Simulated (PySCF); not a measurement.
Isomers of C2H11PSi2, one GFN2-xTB conformer each. Single-point energies are computed at PBE0/pcSseg-1 (PySCF, gas phase, no added dispersion term), electronic only.

Task: Rank them by PBE0/pcSseg-1 energy, lowest first (kcal/mol).
A. `[CH3:1][SiH:2]([CH3:3])[SiH2:4][PH2:5]` with C1–Si2–Si4–P5 98°, Si2–Si4–P5–H 46° and -46°
B. `[CH3:1][Si@@H:2]([PH2:3])[CH2:4][SiH3:5]` with C1–Si2–P3–H -83° and -175°, C1–Si2–C4–Si5 -59°

Result: A (0.0), B (1.0).

As drawn, the lower has an Si–Si bond, which the higher lacks. Neighbours under 2.5 kcal/mol apart (C[SiH](C)[SiH2]P and C[Si@@H](P)C[SiH3]) can change places with a better method, another conformer or zero-point energy. GFN2-xTB itself gives, in the same order: 4.5, 0.0. GFN2-xTB puts C[Si@@H](P)C[SiH3] lowest instead.

Task: Which frontier levels, dipoles and rotational constants go with these structures?

Result: 
```
            SMILES  HOMO (eV, PBE0/pcSseg-1)  LUMO (eV)  dipole (D)      A, B, C (MHz)
  C[SiH](C)[SiH2]P                     -7.09      -0.16        1.97  3954, 1040, 940.9
C[Si@@H](P)C[SiH3]                     -7.30       0.41        1.36   2679, 1450, 1168
```

Time and hardware: of two timed runs behind this (PBE0/pcSseg-1 NMR shielding; inputs of 16 atoms), the shorter needed 30 s of wall time and the longer 55 s, on one thread of Intel Xeon at 2.5 GHz (where recorded). Some hosts were shared, so the times are rough.
